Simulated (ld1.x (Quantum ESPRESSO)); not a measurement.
**Md, RRKJ: configuration errors across variants**

ld1.x (Quantum ESPRESSO) 7.5 input, shortened:

```
&input
   title='Md', zed=101., rel=1, dft='PZ', iswitch=3,
   config='[Rn] 5f13 6d0 7s2 7p0'
 /
 &inputp
   pseudotype=2, tm=.false., lloc=0,
   nlcc=.false.
 /
4
6P  2  1   6.00   0.00  2.25  2.25  0.0
6D  3  2   0.00   0.00  3.10  3.10  0.0
5F  4  3  13.00   0.00  1.45  1.45  0.0
6S  1  0   2.00   0.00  1.40  1.40  0.0
 &test
   configts(1)='5f13 6s2 6p6 6d0 7s2 7p0'
 /
```

Occupied shells without a wave of their own: 7s. They enter only through the test configuration that unscreens the potential.

All-electron excitation energies from the reference (eV): (1) 5f13 6s2 6p6 6d0 7s1 7p0 7.089; (2) 5f13 6s2 6p6 6d0 7s0 7p0 20.141; (3) 5f12 6s2 6p6 6d0 7s0 7p0 48.362; (4) 5f13 6s2 6p6 6d1 7s1 7p0 3.752; (5) 5f13 6s2 6p6 6d0 7s1.5 7p0 2.831; (6) 5f12 6s2 6p6 6d1 7s2 7p0 6.981; (7) 5f13 6s2 6p6 6d0 7s0 7p1 11.883; (8) 5f13 6s2 6p6 6d0 7s2 7p0 spin -0.130; (9) 5f13 6s2 6p6 6d0 7s1 7p0 spin 6.764.

Spin tests fill each open shell by Hund’s rule, majority spin first.

For the base: The 7s level has no wave, so the channel is fitted at the deeper level alone: the likely source of the large errors.

3 further variants failed, have other tests or another functional or relativity, and are left out.

The file “all radii scaled by about 1.20 (s 1.68, p 2.70, d 3.70, f 1.74 bohr)” misses its own reference levels by 0.4 eV.

Errors AE − PS in meV (a dash: test not solved or not reliable):

| change | (1) | (2) | (3) | (4) | (5) | (6) | (7) | (8) | (9) | bound ghosts |
| --- | --- | --- | --- | --- | --- | --- | --- | --- | --- | --- |
| base | -125 | -327 | -410 | -92 | -54 | +66 | -219 | +105 | -14 | none |
| wave 6d (bound): rc 3.10 bohr becomes 6d (bound): rc 3.30 bohr | -125 | -327 | -410 | -92 | -54 | +56 | -219 | +105 | -14 | none |
| wave 6p (bound): rc 2.25 bohr becomes 6p (bound): rc 3.34 bohr | -125 | -333 | -461 | -92 | -54 | +48 | -366 | +106 | -15 | none |
| wave 5f (bound): rc 1.45 bohr becomes 5f (bound): rc 1.40 bohr | -125 | -327 | -413 | -92 | -54 | +61 | -220 | +106 | -13 | none |
| all radii scaled by about 1.20 (s 1.68, p 2.70, d 3.70, f 1.74 bohr) | -556 | -1457 | -2065 | -412 | -240 | +157 | -1119 | +88 | -457 | none |

(1) Give the same row for: wave 6s (bound): rc 1.40 bohr becomes 6s (bound): rc 1.46 bohr.

## Answers

(1) -187, -489, -659, -138, -81, +76, -353, +105, -75; bound ghosts: none.

Run times: 6 timed runs behind this took 4 to 4.3 s of wall time each (median 4.1 s), on one thread (processor not recorded).
